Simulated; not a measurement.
`BB(CF)[SiH2]O` + `C=N` → `C=NCF` + `BB[SiH2]O`  (substitution at a C–B bond)

Calculated with an electronic-structure code (gas phase, PBE0-D4/def2-TZVP geometries, no zero-point term in ΔE). CCSD(T)/CBS adds triple-zeta CCSD(T) − MP2 to the extrapolated MP2 energy (def2 sets, frozen cores). This one scheme is used for every species. One conformer a species, not always the lowest. Close contacts that the SMILES don't draw, and that count in the energies: H···B 1.34 Å in `BB[SiH2]O`.

`BB(CF)[SiH2]O`:

Z-matrix (Å, degrees):
```
C
B 1 1.554
F 1 1.393 2 115.6
H 1 1.100 2 109.9 3 122.4
H 1 1.100 2 109.9 3 -122.4
B 2 1.628 1 124.9 3 -0.0
Si 2 2.020 1 114.8 3 180.0
H 6 1.199 2 121.8 1 91.5
H 6 1.199 2 121.8 1 -91.4
O 7 1.657 2 107.6 1 0.2
H 7 1.493 2 110.6 1 121.2
H 7 1.493 2 110.5 1 -120.8
H 10 0.958 7 117.9 2 -180.0
```

`C=N`:

Z-matrix (Å, degrees):
```
C
N 1 1.261
H 1 1.096 2 124.9
H 1 1.092 2 118.8 3 -180.0
H 2 1.021 1 111.0 3 -0.0
```

`C=NCF`:

```xyz
8

C    -0.569    0.290    1.138
N     0.534    0.119    0.555
C     0.575   -0.212   -0.817
F    -0.662   -0.329   -1.432
H    -0.562    0.545    2.196
H    -1.536    0.195    0.639
H     1.088   -1.172   -0.930
H     1.133    0.564   -1.349
```

`BB[SiH2]O`:

Cartesian coordinates in Å:
```
B 1.246 0.594 0.263
B 0.471 -0.182 1.232
Si -0.775 0.016 -0.529
O -0.688 -1.469 -1.234
H 1.811 1.300 -0.490
H 0.675 1.143 1.344
H -0.119 -0.742 2.085
H -0.692 1.104 -1.539
H -2.106 0.122 0.115
H 0.176 -1.885 -1.247
```

```
             level  ΔE (eV)
    MP2/def2-TZVPP    -0.04
SCS-MP2/def2-QZVPP     0.12
```

**Question.** What does CCSD(T)/CBS give? (Best estimate.)

**Answer.** The program gave: +0.08 eV. The listed levels differ from it by -0.12, 0.04 eV.

Largest T1 diagnostic among the species: 0.013.

From PBE to PBE0 (25 % exact exchange), in def2-TZVPP and without D4, ΔE moves by +0.09 eV. In def2-TZVPP, CCSD(T) changes the Hartree–Fock value by −0.73 eV (the triples alone add −0.14 eV) and MP2 changes it by −0.88 eV.

CCSD(T)/CBS has its own doubt, a few kJ/mol and more with outer-core shells, so smaller differences from it don't rank the levels.

Wall-clock times of runs on species here (5 to 13 atoms): PBE0-D4/def2-TZVPP single point (4 runs), 0.8 to 4.4 s each on 2 to 4 threads; MP2/def2-QZVPP single point (3 runs), 11 to 36 s each on 2 to 4 threads; CCSD(T)/def2-QZVPP single point, 21 s on 2 threads; PBE0-D4/def2-TZVP relaxation (4 runs), 8.5 s to 6 min each on 2 to 4 threads; CCSD(T)/def2-TZVPP single point (4 runs), 2.5 s to 17 min each on 2 to 4 threads; PBE0-D4/def2-TZVP vibrational analysis (3 runs), 11 s to 1.9 min each on 2 threads. They ran on Arm Neoverse V1 or Arm Neoverse V2 (where recorded). Some hosts were shared, and the program was a development build.
